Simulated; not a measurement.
A set of 12 reactions (hydrogenolysis), with CCSD(T)/CBS values in kJ/mol:

| reaction | ΔE |
| --- | --- |
| `CCCCCCBr` + H₂ → `CCBr` + `CCCC` | -55.6 |
| `CC[O][AlH][F]` + H₂ → `CC[O][AlH2]` + H–F | 168.8 |
| `O[SiH](O)[SiH2]Cl` + H₂ → `O[SiH2][SiH2]Cl` + H₂O | 88.2 |
| `C[SiH2]C(F)(F)Cl` + H₂ → `C[SiH2]C(F)F` + HCl | -62.8 |
| `[SiH3][CH](S)[GaH2]` + H₂ → `S[CH2][GaH2]` + SiH₄ | -9.4 |
| `N[SiH](O)[SiH2]O` + H₂ → `N[SiH](O)[SiH3]` + H₂O | 59.1 |
| `CO[SiH](C)N` + H₂ → `C[SiH2]N` + CH₃OH | 94.6 |
| `C[SiH](C)[TeH]` + H₂ → `C[SiH2][TeH]` + CH₄ | -21.4 |
| `[SiH3][CH](S)[GaH2]` + H₂ → `[SiH3]CS` + `[GaH3]` | 6.3 |
| `C[CH](C)[Ge][OH]` + H₂ → `C[CH2][Ge][OH]` + CH₄ | -70.3 |
| `O[SiH](O)[SiH2]Cl` + H₂ → `O[SiH](O)[SiH3]` + HCl | 73.8 |
| `C[SiH2]C(F)(F)Cl` + H₂ → `FC(F)([SiH3])Cl` + CH₄ | -18.3 |

Gas-phase electronic energies from the program, PBE0-D4/def2-TZVP geometries. CBS: MP2 limit from def2 TZ/QZ plus the TZ coupled-cluster correction, frozen cores. This one scheme is used for every species. DFT in def2-TZVPP. B3LYP here is the variant with VWN-RPA as its local correlation; programs differ in this. Elements past krypton have def2 core potentials. For Br, Ga, Ge, Te outer-core shells are correlated without core-valence functions, which leaves a few kJ/mol of doubt a bond. Scalar relativity is left out up to krypton. Each species was taken in one conformer, which may not be the lowest. Close contacts that the SMILES don't draw, and that count in the energies: Ga···S 2.58 Å in `[SiH3][CH](S)[GaH2]`; Ga···S 2.62 Å in `S[CH2][GaH2]`.

(1) Give the mean, mean absolute and largest difference (level minus CCSD(T)/CBS, kJ/mol) for: PBE-D4, r2SCAN-D4, B3LYP-D4, ωB97X-V, ωB97M-V, B2PLYP, r2SCAN, PBE0, HF/def2-TZVPP, SCS-MP2/def2-TZVPP, CCSD(T)/def2-TZVPP, HF/def2-QZVPP, SCS-MP2/def2-QZVPP, HF/CBS(def2). (An estimate is asked.)

The largest T1 diagnostic in the set is 0.014, for `C[CH2][Ge][OH]` (customary mark 0.02).

CCSD(T)/CBS is a level of theory with its own doubt, and the functionals carry their triple-zeta basis error, so these figures describe this set and don't rank the functionals.

Results:

(1) The program gave:
```tsv
level	mean	mean absolute	largest
PBE-D4	-0.8	3.1	12.5
r2SCAN-D4	2.1	4.5	11.7
B3LYP-D4	-2.3	4.4	-13.8
ωB97X-V	-3.4	4.3	-18.6
ωB97M-V	-1.3	3.4	-14.2
B2PLYP	-6.1	7.3	-18.0
r2SCAN	0.4	4.7	10.3
PBE0	-9.4	9.4	-17.6
HF/def2-TZVPP	-22.6	22.6	-58.2
SCS-MP2/def2-TZVPP	-1.8	3.4	-9.0
CCSD(T)/def2-TZVPP	-2.9	2.9	-7.3
HF/def2-QZVPP	-22.5	22.5	-59.9
SCS-MP2/def2-QZVPP	-0.3	2.7	-6.7
HF/CBS(def2)	-22.5	22.5	-60.2
```

Wall-clock times of runs on species here (2 to 20 atoms): PBE-D4/def2-TZVPP single point (30 runs), 0.1 to 4 s each on 2 to 4 threads, plus one NVIDIA H100 GPU for one of the runs; CCSD(T)/def2-QZVPP single point (9 runs), 0.15 to 87 s each on 2 threads, plus one NVIDIA H100 GPU for one of the runs; wB97M-V/def2-TZVPP single point (30 runs), 0.15 to 19 s each on 2 to 4 threads, plus one NVIDIA H100 GPU for one of the runs; PBE0-D4/def2-TZVP vibrational analysis (26 runs), 0.15 s to 4.4 min each on 2 to 4 threads, plus one NVIDIA H100 GPU for one of the runs. They ran on various AMD EPYC, Arm Neoverse and Intel Xeon processors (where recorded). Some hosts and some GPUs were shared with other jobs. The program was a development build.
